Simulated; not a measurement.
Reactions of CH$_{7}$B$_{2}$NOS (`CNBB(O)S`).

Program: an electronic-structure code. Geometries: PBE0-D4/def2-TZVP. ΔE: electronic, gas phase. CCSD(T)/CBS adds triple-zeta CCSD(T) − MP2 to the extrapolated MP2 energy (def2 sets, frozen cores). This one scheme is used for every species. DFT in def2-TZVPP. For Br, Ge outer-core shells are correlated without core-valence functions, which leaves a few kJ/mol of doubt a bond. Scalar relativity is left out up to krypton. Each species was taken in one conformer, which may not be the lowest.

| reaction | ωB97M-V (eV) | CCSD(T)/CBS(def2) (eV) |
| --- | --- | --- |
| `CNBB(O)S` + SiH₄ → `OBS` + `CNB[SiH3]` | -0.02 | -0.03 |
| `CNBB(O)S` + `[SiH3][SiH2]Cl` → `OB(S)[SiH2][SiH3]` + `CNBCl` | -0.04 | -0.03 |
| `CNBB(O)S` + CH₃NH₂ → `CB(O)S` + `CNBN` | -2.04 | -1.97 |
| `CNBB(O)S` + `[OH][GeH3]` → `BB(O)S` + `C[NH][GeH2][OH]` | 1.53 | 1.48 |
| `CNBB(O)S` + `Cl[SiH2]Br` → `OB(S)[SiH2]Cl` + `CNBBr` | 0.14 | 0.14 |
| `CNBB(O)S` + `CC[SiH2][SiH3]` → `CCBNC` + `OB(S)[SiH2][SiH3]` | -0.12 | -0.12 |
| `CNBB(O)S` + `CCS` → `OB(S)S` + `CCBNC` | -1.28 | -1.24 |
| `CNBB(O)S` + H–F → `CNBF` + `OBS` | -1.61 | -1.49 |
| `CNBB(O)S` + `[BH2][AlH2]` → `CN[BH][AlH2]` + `BB(O)S` | 0.09 | 0.10 |
| `CNBB(O)S` + `C[O][GeH3]` → `CN[BH][GeH3]` + `COB(O)S` | -1.24 | -1.24 |

Largest T1 diagnostic: 0.014, for `OB(S)[SiH2][SiH3]`.

Wall times of runs on species here (2 to 15 atoms): PBE0-D4/def2-TZVPP single point (27 runs), 0.15 to 4.3 s each; PBE0-D4/def2-TZVP vibrational analysis (20 runs), 1.2 s to 4.1 min each. They ran on 2 to 4 threads of various AMD EPYC, Arm Neoverse and Intel Xeon processors (where recorded). Some hosts were shared, and the program was a development build.
